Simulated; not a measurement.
## F⁻ ··· CO$_{2}$

The pair of F⁻ (SMILES [F-], atom 1) and CO$_{2}$ (SMILES O=C=O, atoms 2–4), both closed shells, in one local arrangement (a lower one may exist), relaxed at PBE0-D4/def2-TZVPD:

| atom | x (Å) | y (Å) | z (Å) |
| --- | --- | --- | --- |
| F1 | -0.0941 | -0.0492 | -1.3200 |
| O2 | -0.9160 | -0.5757 | 0.6805 |
| C3 | 0.0100 | 0.0052 | 0.1404 |
| O4 | 1.0001 | 0.6196 | 0.4993 |

Computed with an electronic-structure code (basis: def2-TZVPPD, with def2-QZVPPD for the basis limit); correlated methods freeze the cores. B3LYP uses VWN-RPA correlation. Extrapolation: Hartree–Fock as exp(−7.88 √X), correlation as X^−2.97. Interaction energies count from these two fragments, frozen as in the pair, with the counterpoise correction; negative means bound.

**Question.** What is the interaction energy by CCSD(T) at an estimated basis limit (MP2 extrapolated from triple and quadruple zeta, plus CCSD(T) − MP2 in triple zeta)? (Judge from chemistry; the value comes from the calculation.)

**Answer.** Computed: -288.1 kJ/mol. Hartree–Fock alone gives -355.9 kJ/mol at the basis limit. It counts from the two fragments frozen as in the pair.

The same quantity by other methods in triple zeta, and each one's difference from that estimate:
```
   method  E_int (kJ/mol)  difference
   PBE-D4          -273.9        14.3
revPBE-D4          -258.9        29.3
  BLYP-D4          -249.3        38.9
r2SCAN-D4          -303.1       -14.9
   B97M-V          -297.9        -9.8
  PBE0-D4          -316.4       -28.2
 B3LYP-D4          -290.0        -1.8
 HSE06-D4          -316.3       -28.2
  wB97X-V          -310.9       -22.8
  wB97M-V          -306.8       -18.6
   B2PLYP          -271.8        16.4
       HF          -354.0       -65.9
      MP2          -256.5        31.6
     CCSD          -292.3        -4.1
  CCSD(T)          -272.7        15.4
```
Differences are method less estimate.

**Question.** Which atoms make the shortest contact between the fragments?

**Answer.** F1 and C3, 1.47 Å apart.

Energy to bend the free fragments (PBE0-D4 minima) into their shapes in the pair, CCSD(T)/def2-TZVPPD: CO$_{2}$ 151.7 kJ/mol. This must be added to the interaction energy to get the binding energy from relaxed fragments.

Basis-set superposition shift (counterpoise-corrected less uncorrected): CCSD(T) 10.7; MP2 10.7; HF 0.4; PBE0-D4 0.6; wB97M-V 0.5 kJ/mol.

T1 diagnostic: at most 0.025. The restricted Hartree–Fock reference is unstable towards an unrestricted one at one or more of these structures.

For scale, one of the runs: CCSD(T)/def2-TZVPPD, 157 basis functions, launched by `dft run in.yaml --threads 2 --pin off --events-out ev --progress --plain --max-ram 5222MiB`. Hardware: 2 CPU threads of an Arm Neoverse V1, shared host. Wall time 7.5 s; peak host memory 0.77 GiB.
